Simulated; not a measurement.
Q: The mean radii <r> (bohr) of the occupied orbitals of an atom or ion are listed with their occupations. Method: scalar-relativistic Kohn-Sham, PBE, spin-polarised, spherical densities, finite nucleus; Fermi nuclear charge, rms radius of each element as measured or else 0.836 A^(1/3) + 0.57 fm; computed with a radial shooting solver on a logarithmic mesh with Libxc functionals.

| orbital | occ. | <r> |
|---|---|---|
| 1s down | 1 | 0.01200 |
| 1s up | 1 | 0.01200 |
| 2s up | 1 | 0.05032 |
| 2s down | 1 | 0.05032 |
| 2p up | 3 | 0.04811 |
| 2p down | 3 | 0.04811 |
| 3s up | 1 | 0.1301 |
| 3s down | 1 | 0.1301 |
| 3p up | 3 | 0.1364 |
| 3p down | 3 | 0.1364 |
| 3d up | 5 | 0.1247 |
| 3d down | 5 | 0.1246 |
| 4s up | 1 | 0.2794 |
| 4s down | 1 | 0.2794 |
| 4p up | 3 | 0.3047 |
| 4p down | 3 | 0.3047 |
| 4d up | 5 | 0.3149 |
| 4d down | 5 | 0.3149 |
| 4f up | 7 | 0.3047 |
| 4f down | 7 | 0.3046 |
| 5s up | 1 | 0.5670 |
| 5s down | 1 | 0.5667 |
| 5p up | 3 | 0.6435 |
| 5p down | 3 | 0.6430 |
| 5d up | 5 | 0.7434 |
| 5d down | 5 | 0.7429 |
| 6s up | 1 | 1.253 |
| 6s down | 1 | 1.255 |
| 6p up | 3 | 1.609 |
| 6p down | 3 | 1.612 |
| 5f up | 7 | 1.118 |
| 5f down | 5 | 1.124 |
| 6d up | 1 | 3.120 |

Name the element and its charge. Open shells, if any, are filled with parallel spins first.

A: Z = 100, fermium, charge +1: Fm+ in [Rn] 5f12 6d1. The 1s radius gives Z: for a bare nucleus <r> = (2 gamma + 1)/(2Z) with gamma = sqrt(1 - (Z/c)^2), 0.01184 bohr for Z = 100, and screening makes it slightly larger (0.01200 here). The occupations add up to 99, and the charge is Z minus that.

The run behind this took 0.42 s of wall time on one thread (processor not recorded).
